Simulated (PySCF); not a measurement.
# Fm(96+): ionisation energy

Fm(96+) [He] 2s2 (1S) → Fm(97+) [He] 2s1 (2S), as a difference of total energies. All numbers are calculated (PySCF 2.14, scalar relativity by spin-free X2C-1e, in an uncontracted even-tempered set (17 s from 95 bohr⁻², ratio 2.2; 8 p from 140 bohr⁻², ratio 2.4; 5 d from 430 bohr⁻², ratio 2.4; 5 f from 650 bohr⁻², ratio 2.4; 4 g from 970 bohr⁻², ratio 2.4)). Correlated levels: nothing frozen; virtual orbitals above 40 to 60 times the deepest correlated orbital energy dropped. The calculations carry no spin-orbit coupling.

```tsv
method	ionisation energy (eV)
UHF	40033.7
LDA	40013.3
PBE	40051.7
PBE0	40047.5
r2SCAN	40032.1
B2PLYP	40043.1
BHandHLYP	40043.0
MP2 (all electrons)	40037.3
SCS-MP2 (all electrons)	40037.9
```

**Question.** How much does correlation contribute at MP2 (all electrons)?

**Answer.** 40037.3 − (40033.7) = 3.6 eV, measured against UHF.

For this ion Breit and QED terms and the two-electron picture change, all absent here, outweigh the differences among the correlated methods.

For comparison: 40000 ± 400 eV (theoretical estimate listed by NIST; NIST Atomic Spectra Database, ionization energies).
